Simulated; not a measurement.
An input meant for MoO octamethylporphyrin (C28H28MoN4O) (charge 0, singlet).

```yaml
crystal:
  periodic: [false, false, false]
  atoms:
    - {symbol: C, position_ang: [-2.668505, 4.991843, 0.019705]}
    - {symbol: C, position_ang: [-1.516745, 4.038369, 0.034212]}
    - {symbol: C, position_ang: [-0.163519, 4.316135, -0.051051]}
    - {symbol: C, position_ang: [0.513948, 5.641760, -0.189915]}
    - {symbol: C, position_ang: [0.526851, 3.039798, 0.016403]}
    - {symbol: C, position_ang: [1.910974, 2.877237, 0.006754]}
    - {symbol: C, position_ang: [2.592766, 1.652574, 0.044489]}
    - {symbol: N, position_ang: [1.995446, 0.404978, 0.099953]}
    - {symbol: C, position_ang: [3.030143, -0.514152, 0.053970]}
    - {symbol: C, position_ang: [2.877625, -1.907707, 0.015642]}
    - {symbol: C, position_ang: [1.666216, -2.596617, 0.018396]}
    - {symbol: N, position_ang: [0.424488, -1.995825, 0.136327]}
    - {symbol: C, position_ang: [-0.503528, -3.024683, 0.123368]}
    - {symbol: C, position_ang: [-1.892799, -2.863273, 0.097434]}
    - {symbol: C, position_ang: [-2.599801, -1.653698, 0.060117]}
    - {symbol: N, position_ang: [-2.012324, -0.405500, 0.138468]}
    - {symbol: C, position_ang: [-3.038858, 0.515628, 0.051667]}
    - {symbol: C, position_ang: [-2.856800, 1.904432, 0.089197]}
    - {symbol: C, position_ang: [-1.638610, 2.591286, 0.121180]}
    - {symbol: N, position_ang: [-0.383412, 2.003365, 0.131761]}
    - {symbol: C, position_ang: [-4.311320, -0.162116, -0.078976]}
    - {symbol: C, position_ang: [-5.637497, 0.521213, -0.185951]}
    - {symbol: C, position_ang: [-4.035655, -1.525142, -0.072686]}
    - {symbol: C, position_ang: [-4.992144, -2.671639, -0.161476]}
    - {symbol: C, position_ang: [0.170502, -4.310473, 0.030436]}
    - {symbol: C, position_ang: [-0.521422, -5.635776, 0.006633]}
    - {symbol: C, position_ang: [1.525561, -4.040450, -0.054811]}
    - {symbol: C, position_ang: [2.664992, -4.999363, -0.188720]}
    - {symbol: C, position_ang: [4.309690, 0.164139, -0.007721]}
    - {symbol: C, position_ang: [5.637179, -0.520455, -0.085733]}
    - {symbol: C, position_ang: [4.035178, 1.523560, -0.015514]}
    - {symbol: C, position_ang: [4.992773, 2.669351, -0.099617]}
    - {symbol: H, position_ang: [-2.328365, 6.041757, -0.064469]}
    - {symbol: H, position_ang: [-3.354248, 4.796376, -0.832073]}
    - {symbol: H, position_ang: [-3.276773, 4.911669, 0.945384]}
    - {symbol: H, position_ang: [1.232763, 5.823219, 0.637012]}
    - {symbol: H, position_ang: [1.091600, 5.708294, -1.136299]}
    - {symbol: H, position_ang: [-0.213698, 6.475742, -0.185478]}
    - {symbol: H, position_ang: [2.523907, 3.787718, -0.042736]}
    - {symbol: H, position_ang: [3.796771, -2.508027, -0.030583]}
    - {symbol: H, position_ang: [-2.491209, -3.783781, 0.043355]}
    - {symbol: H, position_ang: [-3.765135, 2.521414, 0.039503]}
    - {symbol: H, position_ang: [-6.471876, -0.206236, -0.201171]}
    - {symbol: H, position_ang: [-5.814692, 1.210109, 0.666776]}
    - {symbol: H, position_ang: [-5.712714, 1.131255, -1.111803]}
    - {symbol: H, position_ang: [-6.037671, -2.324053, -0.267561]}
    - {symbol: H, position_ang: [-4.770593, -3.326276, -1.030920]}
    - {symbol: H, position_ang: [-4.947049, -3.314340, 0.743401]}
    - {symbol: H, position_ang: [0.201056, -6.472955, -0.042903]}
    - {symbol: H, position_ang: [-1.199302, -5.730383, -0.868806]}
    - {symbol: H, position_ang: [-1.145332, -5.787660, 0.912533]}
    - {symbol: H, position_ang: [3.272329, -4.788778, -1.094288]}
    - {symbol: H, position_ang: [3.354658, -4.939494, 0.680498]}
    - {symbol: H, position_ang: [2.312793, -6.046385, -0.260498]}
    - {symbol: H, position_ang: [5.732948, -1.128257, -1.010718]}
    - {symbol: H, position_ang: [5.793732, -1.211144, 0.769396]}
    - {symbol: H, position_ang: [6.471774, 0.206615, -0.081298]}
    - {symbol: H, position_ang: [4.897095, 3.349180, 0.773399]}
    - {symbol: H, position_ang: [6.042951, 2.321532, -0.135164]}
    - {symbol: H, position_ang: [4.817458, 3.285927, -1.006626]}
    - {symbol: Mo, position_ang: [-0.022470, -0.005509, 0.722923]}
    - {symbol: O, position_ang: [-0.134998, -0.034126, 2.396371]}
basis:
  gaussian: {orbitals: STO-3G, nuclear_model: gaussian}
magnetization: {spin_polarized: true, initial_magnetization: 4}
hamiltonian: {xc: {name: r2SCAN}, pseudopotentials: {relativity: scalar}}
scf: {omitted_lower_state_checks: [starts]}
```

```sh
$ dft run in.yaml --threads 2 --pin off --events-out ev --progress --plain --max-ram 22528MiB --backend cuda --devices 0, --max-vram 18GiB
```

Output, abridged:

```
Functional definition: r2SCAN
3136 factors; integrals over basis functions are off by at most 2.7e-4 eV
mean field evaluation 1: about -145597.2662 eV, gradient 3.4e1 eV
mean field evaluation 2: about -145445.6263 eV, gradient 1.6e2 eV
mean field evaluation 4: about -145603.0781 eV, gradient 7.4e0 eV
mean field evaluation 8: about -145603.4580 eV, gradient 5.3e-1 eV
mean field evaluation 16: about -145602.5466 eV, gradient 3.6e-2 eV
mean field -145602.54660098 eV, -5350.7948946353 hartree, gradient 2.4e-5 eV, S^2 6.030447; 0 other end points of the search recorded, 0 dependent functions left out
reference -145602.54662018 eV, -5350.7948953408 hartree; 139, 135 occupied and 81, 85 virtual orbitals, 3136 factors
Total energy: -145602.54662018 eV, -5350.7948953408 hartree
Relativity: scalar
Checks for a lower state left out: starts
```

In this input the spin is set far too high (4 unpaired electrons typed, 0 in the singlet as meant). The run converged. The result belongs to that input, not to the species as meant.

The run behind this (62 atoms in its input) took 12 s (wall time) on one NVIDIA H100 GPU, with 2 threads of AMD EPYC 7R13. The host and GPU were shared, and the program was a development build.
